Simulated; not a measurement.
Values are calculated unless marked as measured or tabulated.
The neptunium ion Np2+, configuration [Rn] 5f3 7p2 (not the ground configuration). Code: a radial shooting solver on a logarithmic mesh with Libxc functionals. Model: scalar-relativistic Kohn-Sham, PBE, spin-polarised, spherical densities, point nucleus; open shells are filled with parallel spins first (spin-orbit coupling, left out, can overturn this in heavy ions).

Unscreened Slater integrals over Kohn-Sham orbitals (cm^-1). They are taken over the spin-up orbitals.

integral,value
"F0(7p,7p)",49402
"F2(7p,7p)",27884
"F0(7p,5f)",62500
"F2(7p,5f)",12972
"G2(7p,5f)",3370.0
"G4(7p,5f)",3091.1
"F0(7p,6p)",60766
"F2(7p,6p)",17023
"G0(7p,6p)",2976.2
"G2(7p,6p)",4224.1
"F0(7p,6s)",61999
"G1(7p,6s)",5389.4
"F0(5f,5f)",155520
"F2(5f,5f)",77822
"F4(5f,5f)",50806
"F6(5f,5f)",37271
"F0(5f,6p)",128890
"F2(5f,6p)",59322
"G2(5f,6p)",40523
"G4(5f,6p)",29964
"F0(5f,6s)",145660
"G3(5f,6s)",47899
"F0(6p,6p)",116010
"F2(6p,6p)",63766
"F0(6p,6s)",125770
"G1(6p,6s)",79016
"F0(6s,6s)",139910

Derived for the open shells (J is the average intra-shell exchange parameter used in DFT+U). 5f: F4/F2 = 0.653, F6/F2 = 0.479, J = (286 F2 + 195 F4 + 250 F6)/6435 = 6446 cm^-1. 7p: J = F2/5 = 5577 cm^-1.

Timing: the run behind this took 0.4 s on one thread (processor not recorded).
